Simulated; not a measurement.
`C=C[Si](N)(O)Cl` + `N[SiH2]SS` → `C=C[Si](N)(N)O` + `SS[SiH2]Cl`  (redistribution)

Calculated with an electronic-structure code (gas phase, PBE0-D4/def2-TZVP geometries, no zero-point term in ΔE). CCSD(T)/CBS is the MP2 limit (def2-TZVPP, def2-QZVPP) plus CCSD(T) − MP2 in def2-TZVPP, frozen cores. Functionals use def2-TZVPP. B3LYP here is the variant with VWN-RPA as its local correlation; programs differ in this. One conformer a species, not always the lowest.

| level | ΔE (kJ/mol) | difference from CCSD(T)/CBS |
| --- | --- | --- |
| PBE-D4 | 3.3 | 1.7 |
| r2SCAN-D4 | 3.6 | 2.0 |
| PBE0-D4 | 3.3 | 1.7 |
| B3LYP-D4 | 2.7 | 1.1 |
| ωB97X-V | 3.1 | 1.5 |
| ωB97M-V | 2.7 | 1.1 |
| B2PLYP | 2.7 | 1.1 |
| PBE | 3.4 | 1.8 |
| r2SCAN | 3.6 | 2.0 |
| PBE0 | 3.4 | 1.8 |
| B3LYP | 2.9 | 1.3 |
| HF/def2-TZVPP | 4.0 | 2.4 |
| MP2/def2-TZVPP | 2.3 | 0.7 |
| SCS-MP2/def2-TZVPP | 2.1 | 0.5 |
| CCSD/def2-TZVPP | 1.5 | -0.1 |
| CCSD(T)/def2-TZVPP | 1.6 | 0.0 |
| HF/def2-QZVPP | 3.9 | 2.3 |
| MP2/def2-QZVPP | 2.2 | 0.6 |
| SCS-MP2/def2-QZVPP | 2.1 | 0.5 |
| HF/CBS(def2) | 3.9 | 2.3 |
| MP2/CBS(def2) | 2.2 | 0.6 |
| CCSD/CBS(def2) | 1.4 | -0.2 |
| CCSD(T)/CBS | 1.6 | 0 |

Largest T1 diagnostic among the species: 0.012.

CCSD(T)/CBS has its own doubt, a few kJ/mol and more with outer-core shells, so smaller differences from it don't rank the levels.

Wall times of runs on species here (7 to 14 atoms): PBE0-D4/def2-TZVPP single point (4 runs), 2 to 4.6 s each on 2 threads, plus one NVIDIA H100 GPU for 2 of the runs; PBE0-D4/def2-TZVP vibrational analysis (2 runs), 69 s to 2.7 min each on 2 threads. They ran on various AMD EPYC, Arm Neoverse and Intel Xeon processors. The hosts and some GPUs were shared, so the times are rough. The program was a development build.
